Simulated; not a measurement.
All-electron atom: O+ in [He] 2s2 2p2.5 3d0.5 (fractional occupations, a model configuration).

Calculated with a radial shooting solver on a logarithmic mesh with Libxc functionals: non-relativistic Kohn-Sham, AM05, spin-polarised, spherical densities, point nucleus; open shells are filled with parallel spins first.

Energy parts (hartree):
| part | energy |
|---|---|
| total | -73.62274 |
| kinetic | 73.36284 |
| electron-nucleus | -169.64683 |
| Hartree | 29.99323 |
| exchange-correlation | -7.33198 |

Orbitals (lengths in bohr, moments of r in powers of bohr; <r^-3> diverges for s and p1/2):
| orbital | occ. | eigenvalue (hartree) | <r^-3> | <r^2> | <1/r> | <r> |
|---|---|---|---|---|---|---|
| 1s up | 1 | -19.79134 | - | 0.05448 | 7.585 | 0.2008 |
| 1s down | 1 | -19.71607 | - | 0.05390 | 7.610 | 0.1998 |
| 2s up | 1 | -1.74485 | - | 1.316 | 1.385 | 1.050 |
| 2s down | 1 | -1.54895 | - | 1.412 | 1.334 | 1.086 |
| 2p up | 2.5 | -1.19830 | 6.795 | 1.341 | 1.277 | 1.033 |
| 2p down | 0 | -0.99342 | 6.133 | 1.548 | 1.213 | 1.103 |
| 3s up | 0 | -0.30948 | - | 16.71 | 0.3563 | 3.811 |
| 3p up | 0 | -0.22585 | 0.4610 | 23.77 | 0.2899 | 4.548 |
| 3d up | 0.5 | -0.13504 | 0.01846 | 39.18 | 0.2031 | 5.843 |

The highest occupied level is 3d up at -3.675 eV. The configuration is held as typed, so some empty levels lie below it. The electron density at the nucleus is 311.9 e/bohr^3. Summed over all electrons, <r^2> = 25.78 bohr^2, which gives a Langevin (diamagnetic) susceptibility term of -20.4 x 10^-6 cm^3/mol. Spin moment in Bohr magnetons: 3. Virial ratio -V/T = 2.00354. The spin density at the nucleus is -0.0646 e/bohr^3 (1s -0.8718, 2s 0.8072), a Fermi contact field of -3.39 T. The density falls to 0.001 e/bohr^3 at r = 2.86 bohr.

Run time: the run behind this took 0.08 s (wall time) on one thread (processor not recorded).
